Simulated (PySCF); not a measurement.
## C5H12Si: core ionisation energies

C5H12Si.
Atom-mapped SMILES: `[CH3:1][C:2]([CH3:3])=[CH:4][CH2:5][SiH3:6]`

Cartesian coordinates in Å at the PBE0-D3(BJ)/def2-SVP level; atoms count from 1:
```xyz
18
C5H12Si angstrom
C     -1.8992    1.5669   -0.5086
C     -1.0198    0.3720   -0.2951
C     -1.3655   -0.5241    0.8664
C      0.0213    0.1147   -1.1048
C      0.9795   -1.0248   -0.9655
Si     2.5205   -0.4966    0.0006
H     -2.9485    1.2631   -0.6666
H     -1.8967    2.2238    0.3784
H     -1.5809    2.1624   -1.3761
H     -1.6142   -1.5453    0.5317
H     -2.2314   -0.1431    1.4259
H     -0.5277   -0.6148    1.5768
H      0.2220    0.8167   -1.9226
H      1.3117   -1.3882   -1.9522
H      0.5291   -1.8853   -0.4448
H      3.4964   -1.6271    0.1123
H      3.1944    0.6443   -0.6919
H      2.1392   -0.0576    1.3778
```

Computed, not measured: delta-SCF UKS SCAN, pcX-2 on the ionised atom, pcseg-1 elsewhere, spin-free X2C in PySCF 2.14.0. Binding energies are ΔSCF values: E(core-ionised, relaxed orbitals) − E(ground state) at a fixed geometry, referred to the vacuum level.

Q: What binding energy does each computed site have?

A: 
| atom(s) | environment | level | binding energy (eV) | 2p1/2 (eV) | above the level's lowest (eV) | count |
| --- | --- | --- | --- | --- | --- | --- |
| C1 | allylic carbon | C 1s | 290.53 | – | +0.76 | 1 |
| C2 | fully substituted alkene carbon | C 1s | 289.97 | – | +0.20 | 1 |
| C3 | allylic carbon | C 1s | 290.55 | – | +0.78 | 1 |
| C4 | alkene CH carbon | C 1s | 289.77 | – | 0.00 | 1 |
| C5 | sp3 carbon bound to silicon | C 1s | 290.17 | – | +0.40 | 1 |
| Si6 | SiH3 silicon | Si 2p3/2 | 106.39 | 107.02 | 0.00 | 1 |
| Si6 | SiH3 silicon | Si 1s | 1846.15 | – | 0.00 | 1 |

Lowest listed C 1s: C4, bonded to C (double bond), C and H. Highest, 0.78 eV above it: C3, bonded to C and 3 H. The values 290.53 and 290.55 eV lie too close for their order to be trusted.

Q: Express the binding energy of C 1s of C5 in atomic units and per mole.

A: 290.17 eV = 10.6636 Eh = 27997 kJ/mol.

The 2p values add to the ΔSCF energy of one spin-free hole a correction within the shell (spin–orbit coupling, ligand field). 2p1/2 minus 2p3/2 (ligand field included): Si 0.62 eV. The structure is a single PBE0-D3(BJ)/def2-SVP conformer in the gas phase; no vibrational or solvent corrections.

On one thread of an Arm Neoverse V1, on a shared host, this took 1.7 min wall.
